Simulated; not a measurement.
Problem. Ds, configuration [Rn] 5f14 6d9 7d1 (a chosen configuration; the ground configuration is not known). Calculated with a radial shooting solver on a logarithmic mesh with Libxc functionals: scalar-relativistic Kohn-Sham, XLYP, spin-polarised, spherical densities, finite nucleus; open shells are filled with parallel spins first (spin-orbit coupling, left out, can overturn this in heavy ions); Fermi nuclear charge, rms radius 6.05 fm (estimated from 0.836 A^(1/3) + 0.57 fm). Some entries of the table are withheld. Estimate them.

orbital,occ.,eigenvalue (Ry),<r> (bohr)
1s down,1,-13446.33,0.01016
1s up,1,-13446.33,0.01016
2s up,1,-2712.729,0.04262
2s down,1,-2712.727,0.04262
2p up,3,-2065.104,0.04255
2p down,3,-2065.102,0.04255
3s up,1,-723.1340,0.1111
3s down,1,-723.1331,0.1111
3p up,3,-549.8643,0.1201
3p down,3,-549.8634,0.1201
3d up,5,-440.3959,0.1107
3d down,5,-440.3943,0.1107
4s up,1,-204.1626,0.2371
4s down,1,-204.1607,0.2371
4p up,3,-148.0530,0.2647
4p down,3,-148.0513,0.2647
4d up,5,-106.3814,0.2733
4d down,5,-106.3794,0.2733
4f up,7,-67.09317,0.2601
4f down,7,-67.09126,0.2601
5s up,1,-51.82640,0.4698
5s down,1,-51.82181,0.4698
5p up,3,-33.26464,0.5418
5p down,3,-33.26063,0.5418
5d up,5,-18.24613,0.6136
5d down,5,-18.24226,0.6136
6s up,1,-9.08532,0.9753
6s down,1,-9.06864,0.9743
5f up,7,-4.49009,0.7524
5f down,7,-4.48236,0.7517
6p up,3,(1),(2)
6p down,3,(3),(4)
6d up,5,-0.82098,1.873
6d down,4,-0.78325,1.885
7d up,1,-0.04809,(5)

Solution. 
(1) 6p up eigenvalue (Ry): -4.28922
(2) 6p up <r> (bohr): 1.230
(3) 6p down eigenvalue (Ry): -4.25800
(4) 6p down <r> (bohr): 1.228
(5) 7d up <r> (bohr): 10.37

The calculation behind this took 0.67 s of wall time on one thread (processor not recorded).
